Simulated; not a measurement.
All-electron atom: the neodymium ion Nd12+ in [Kr] 4d8 5s2 6s2 (not the ground configuration). Method: Dirac Kohn-Sham, LDA (Slater exchange, Perdew-Wang correlation), spin-unpolarised, spherical densities, finite nucleus; open shells fill j = l - 1/2 first; Fermi nuclear charge, rms radius 4.9123 fm; computed with a radial shooting solver on a logarithmic mesh with Libxc functionals.

Unscreened Slater integrals over Kohn-Sham orbitals (hartree). Large and small components are both included. Empty in this configuration: 5p1/2.

F0(6s1/2,6s1/2): 0.44066
F0(6s1/2,5s1/2): 0.52309
G0(6s1/2,5s1/2): 0.036861
F0(6s1/2,4d5/2): 0.57403
G2(6s1/2,4d5/2): 0.030844
F0(6s1/2,4d3/2): 0.57481
G2(6s1/2,4d3/2): 0.030510
F0(6s1/2,5p1/2): 0.51797
G1(6s1/2,5p1/2): 0.052080
F0(5s1/2,5s1/2): 0.75957
F0(5s1/2,4d5/2): 0.90871
G2(5s1/2,4d5/2): 0.10860
F0(5s1/2,4d3/2): 0.91078
G2(5s1/2,4d3/2): 0.10606
F0(5s1/2,5p1/2): 0.74193
G1(5s1/2,5p1/2): 0.51219
F0(4d5/2,4d5/2): 1.3648
F2(4d5/2,4d5/2): 0.69872
F4(4d5/2,4d5/2): 0.47117
F0(4d5/2,4d3/2): 1.3727
F2(4d5/2,4d3/2): 0.70222
G2(4d5/2,4d3/2): 0.70090
G4(4d5/2,4d3/2): 0.47267
F0(4d5/2,5p1/2): 0.87737
G3(4d5/2,5p1/2): 0.092535
F0(4d3/2,4d3/2): 1.3808
F2(4d3/2,4d3/2): 0.70604
F0(4d3/2,5p1/2): 0.87931
G1(4d3/2,5p1/2): 0.090126
F0(5p1/2,5p1/2): 0.72588

Run time: the calculation behind this took 0.11 s of wall time on one thread (processor not recorded).
